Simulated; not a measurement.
Task: Predict a relaxed structure of Cu(THT)(OtBu) (C₈H₁₇CuOS), charge 0, singlet, at PBE-D4/def2-SVP.

Result: 
```xyz
28

Cu    0.2585   -0.1214    0.2209
S     1.6248   -1.7926    0.1119
C     1.8631   -2.0027   -1.7431
C     1.0603   -3.2443   -2.1554
C    -0.1201   -3.3902   -1.1864
C     0.4687   -3.2503    0.2133
H     2.9485   -2.0972   -1.9376
H     1.4940   -1.0741   -2.2161
H     0.7275   -3.1593   -3.2099
H     1.7047   -4.1462   -2.0878
H    -0.8629   -2.5811   -1.3552
H    -0.6421   -4.3619   -1.3088
H    -0.2712   -3.0347    1.0062
H     1.0692   -4.1364    0.5051
O    -0.9879    1.1736    0.1897
C    -0.8369    2.3841    0.8859
C     0.3878    3.1595    0.3549
C    -2.1187    3.2063    0.6401
C    -0.6685    2.1235    2.3979
H     0.5128    4.1543    0.8334
H     1.3102    2.5665    0.5387
H     0.2905    3.3027   -0.7405
H    -2.2512    3.3718   -0.4481
H    -2.0924    4.1916    1.1498
H    -2.9995    2.6404    1.0046
H     0.2593    1.5359    2.5723
H    -1.5239    1.5237    2.7697
H    -0.6047    3.0586    2.9946
```
The metal has 2 neighbours: S 2.16 Å, O 1.80 Å. This is one stationary point.

The PBE-D4/def2-SVP relaxation behind this (28 atoms in its input) took 12 s on one NVIDIA H100 GPU, with 2 threads of AMD EPYC 7R13. Command: `dft run in.yaml --threads 2 --pin off --events-out ev --progress --plain --max-ram 22528MiB --backend cuda --devices 0, --max-vram 18GiB`. The host and GPU were shared, and the program was a development build.
